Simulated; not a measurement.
`CCCC(=O)O` + H₂Te → `CCC[TeH]` + `O=CO`  (substitution at a C–C bond)

Computed with an electronic-structure code on PBE0-D4/def2-TZVP structures; ΔE is electronic, products minus reactants. CCSD(T)/CBS is the MP2 limit (def2-TZVPP, def2-QZVPP) plus CCSD(T) − MP2 in def2-TZVPP, frozen cores. This one scheme is used for every species. DFT in def2-TZVPP. def2 core potentials past Kr. For Te outer-core shells are correlated without core-valence functions, which leaves a few kJ/mol of doubt a bond. Each species was taken in one conformer, which may not be the lowest.

| level | ΔE (kJ/mol) |
| --- | --- |
| B2PLYP | 23.1 |
| HF/CBS(def2) | 34.5 |
| MP2/CBS(def2) | 13.4 |
| CCSD/CBS(def2) | 23.1 |

Task: What does CCSD(T)/CBS give? (Estimate.)

Result: Computed: +20.7 kJ/mol. The listed levels differ from it by 2.4, 13.8, -7.3, 2.4 kJ/mol.

Largest T1 diagnostic among the species: 0.016.

From PBE to PBE0 (25 % exact exchange), in def2-TZVPP and without D4, ΔE moves by +5.3 kJ/mol. In def2-TZVPP, CCSD(T) changes the Hartree–Fock value by −9.8 kJ/mol (the triples alone add −2.4 kJ/mol) and MP2 changes it by −17.1 kJ/mol.

CCSD(T)/CBS has its own doubt, a few kJ/mol and more with outer-core shells, so smaller differences from it don't rank the levels.

Wall-clock times of runs on species here: CCSD(T)/def2-QZVPP single point (2 runs), 3 s to 8 min each. They ran on 2 threads of AMD EPYC (where recorded). Some shared hosts; development build.
